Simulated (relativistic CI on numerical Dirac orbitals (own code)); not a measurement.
## Sensitivity of the levels of Fl17+ to α and to the nuclear radius

Method of calculation: Dirac-Coulomb-Breit CI, KLI orbitals optimised for each configuration, derivatives by finite differences, unscaled Slater integrals, QED left out (own radial code, finite nucleus).

CI space (outside the closed core [Xe] 4f14): 5d10 5f11 6s2 6p6, 5d10 5f13 6s2 6p4, 5d10 5f12 6s2 6p5, 5d10 5f13 6p6, 5d10 5f12 6s 6p6, 5d10 5f13 6s 6p5, 5d10 5f12 6s2 6p4 7s, 5d9 5f12 6s2 6p6. Levels of other configurations are missing.

With x = (α/α₀)² − 1 an excitation energy changes as ω = ω₀ + qx; K = 2q/ω₀ is the relative enhancement. Terms are leading LS components, so labels can repeat. The field-shift factor is F = δν/δ⟨r²⟩ for the transition from the lowest level.

Lowest level 5d10 5f13 6s2 6p4 2G°_9/2.

```
                     Level  ω₀ (cm⁻¹)  q (cm⁻¹)      K  F (GHz/fm²)
5d10 5f13 6s2 6p4 4G°_11/2        729      1710   4.69        -3.62
 5d10 5f13 6s2 6p4 2F°_7/2       5554      4396   1.58        -5.43
 5d10 5f13 6s2 6p4 2D°_3/2       6072      4493   1.48        -6.41
 5d10 5f13 6s2 6p4 2D°_5/2      13128      5147  0.784        -3.49
 5d10 5f13 6s2 6p4 2F°_7/2      41682      7523  0.361        -25.5
 5d10 5f13 6s2 6p4 2F°_5/2      59456     52160   1.75         38.2
 5d10 5f13 6s2 6p4 4D°_3/2      65029     53510   1.65           39
 5d10 5f13 6s2 6p4 4D°_1/2      67099     55610   1.66         35.1
 5d10 5f13 6s2 6p4 2G°_9/2      69001     53440   1.55         40.3
 5d10 5f13 6s2 6p4 2G°_7/2      71296     51750   1.45         39.5
 5d10 5f13 6s2 6p4 2F°_5/2     106241     57810   1.09         14.9
5d10 5f12 6s2 6p5 4H°_13/2     444660   -292700  -1.32          289
5d10 5f12 6s2 6p5 4G°_11/2     447587   -288700  -1.29          285
```

At this charge transitions that keep the count of f electrons are usually good to a few per cent. Levels that differ in their count of f electrons can be misplaced by several ten thousand cm⁻¹, since the correlation energy of f electrons is missing or only estimated; rates across such gaps can be off by orders of magnitude.
